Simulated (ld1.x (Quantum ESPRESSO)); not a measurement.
Scattering properties, ultrasoft potential for Cl

ld1.x (Quantum ESPRESSO) 7.5 input, shortened:

```
&input
   title='Cl', zed=17., rel=1, dft='PBESOL', iswitch=3,
   config='[Ne] 3s2 3p5'
 /
 &inputp
   pseudotype=3, tm=.true., lloc=-2, rcloc=0.55,
   nlcc=.true., new_core_ps=.true., rcore=0.45,
   which_augfun='PSQ', rmatch_augfun_nc=.true.
 /
4
2S  1  0   2.00   0.00  0.75  0.95  0.0
3S  2  0   2.00   0.00  0.75  0.95  0.0
2P  2  1   6.00   0.00  0.65  0.75  0.0
3P  3  1   5.00   0.00  0.65  0.75  0.0
 &test
   configts(1)='2s2 2p6 3s2 3p5'
 /
```

The phase is arctan(r·u′/u) with u = r·R(r), unwrapped; energies in Ry, scanned from -21 to 5 Ry. A pole is an energy at which the radial function vanishes at the test radius. The pseudo phase is shifted by a multiple of π to meet the all-electron one at the reference energy, and phase errors are pseudo minus all-electron; the curves can meet again beyond the range given. Levels narrower than the energy grid can be missing from the lists of poles.

For each channel, where are the poles, and over which energies does the pseudopotential scatter like the atom?

| channel | radius (bohr) | reference energy (Ry) | poles, all-electron | poles, pseudo | unbroken range about the reference energy with phases within 0.05 rad | phase error 1 Ry above the reference energy (rad) |
| --- | --- | --- | --- | --- | --- | --- |
| s | 1.05 | -1.52 | -18.07 | -18.06 | the whole range | +0.001 |
| p | 1.05 | -0.63 | -13.64 | -13.64 | the whole range | +0.000 |

The ghost test of this file was not conclusive. Its overlap operator is not positive definite in a basis up to 400 Ry (lowest eigenvalue s -0.03), so the file is unfit for use: the generalised eigenproblem breaks down once the basis is large enough, and its test numbers describe a broken file.

Phases in the s channel:

```
E (Ry)  all-electron  pseudo
-21.00         1.243   1.246
-20.40         1.197   1.200
-19.80         1.094   1.098
-19.20         0.645   0.654
-18.60        -1.243  -1.242
-18.00        -1.589  -1.588
-17.40        -1.680  -1.679
-16.80        -1.724  -1.723
-16.20        -1.752  -1.750
-15.60        -1.772  -1.770
-15.00        -1.788  -1.786
-14.40        -1.802  -1.800
-13.80        -1.814  -1.812
-13.20        -1.826  -1.825
-12.60        -1.838  -1.836
-12.00        -1.850  -1.848
-11.40        -1.862  -1.860
-10.80        -1.875  -1.873
-10.20        -1.888  -1.886
 -9.60        -1.902  -1.900
 -9.00        -1.918  -1.916
 -8.40        -1.934  -1.933
 -7.80        -1.953  -1.951
 -7.20        -1.973  -1.971
 -6.60        -1.996  -1.994
 -6.00        -2.021  -2.020
 -5.40        -2.050  -2.049
 -4.80        -2.084  -2.083
 -4.20        -2.123  -2.123
 -3.60        -2.170  -2.169
 -3.00        -2.225  -2.225
 -2.40        -2.292  -2.292
 -1.80        -2.374  -2.374
 -1.20        -2.476  -2.475
 -0.60        -2.602  -2.601
  0.00        -2.757  -2.755
  0.60        -2.943  -2.939
  1.20        -3.154  -3.147
  1.80        -3.374  -3.363
  2.40        -3.585  -3.570
  3.00        -3.770  -3.753
  3.60        -3.924  -3.905
  4.20        -4.050  -4.030
  4.80        -4.151  -4.130
```

Time and hardware: the run behind this took 1.2 s of wall time on one thread (processor not recorded).
